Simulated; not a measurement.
Md2+, 99 electrons, occupied as [Rn] 5f11 6d2 (not the ground configuration). All-electron calculation, scalar-relativistic Kohn-Sham, SCAN, spin-unpolarised, spherical densities, finite nucleus; meta-GGA in the generalised Kohn-Sham scheme; Fermi nuclear charge, rms radius 5.89 fm (estimated from 0.836 A^(1/3) + 0.57 fm). Program: a radial shooting solver on a logarithmic mesh with Libxc functionals.

Unscreened Slater integrals over Kohn-Sham orbitals (eV).

\begin{tabular}{lr}
integral & value \\ \hline
F0(6d,6d) & 10.519 \\
F2(6d,6d) & 5.5718 \\
F4(6d,6d) & 3.6962 \\
F0(6d,5f) & 13.157 \\
F2(6d,5f) & 3.9541 \\
F4(6d,5f) & 2.0111 \\
G1(6d,5f) & 1.9113 \\
G3(6d,5f) & 1.4937 \\
G5(6d,5f) & 1.1423 \\
F0(6d,6p) & 12.342 \\
F2(6d,6p) & 5.8128 \\
G1(6d,6p) & 6.3307 \\
G3(6d,6p) & 3.9613 \\
F0(6d,6s) & 12.907 \\
G2(6d,6s) & 2.9367 \\
F0(5f,5f) & 24.498 \\
F2(5f,5f) & 12.192 \\
F4(5f,5f) & 7.9851 \\
F6(5f,5f) & 5.8742 \\
F0(5f,6p) & 18.496 \\
F2(5f,6p) & 7.8644 \\
G2(5f,6p) & 4.7817 \\
G4(5f,6p) & 3.5786 \\
F0(5f,6s) & 21.694 \\
G3(5f,6s) & 6.4579 \\
F0(6p,6p) & 16.075 \\
F2(6p,6p) & 8.8071 \\
F0(6p,6s) & 17.684 \\
G1(6p,6s) & 10.772 \\
F0(6s,6s) & 20.167 \\
\end{tabular}

Derived for the open shells (J is the average intra-shell exchange parameter used in DFT+U). 5f: F4/F2 = 0.655, F6/F2 = 0.482, J = (286 F2 + 195 F4 + 250 F6)/6435 = 1.012 eV. 6d: Racah B = F2/49 - 5 F4/441 = 0.07180 eV, C = 35 F4/441 = 0.2933 eV, C/B = 4.09, F4/F2 = 0.663, J = (F2 + F4)/14 = 0.6620 eV.

The run behind this took 0.12 s on one thread (processor not recorded).
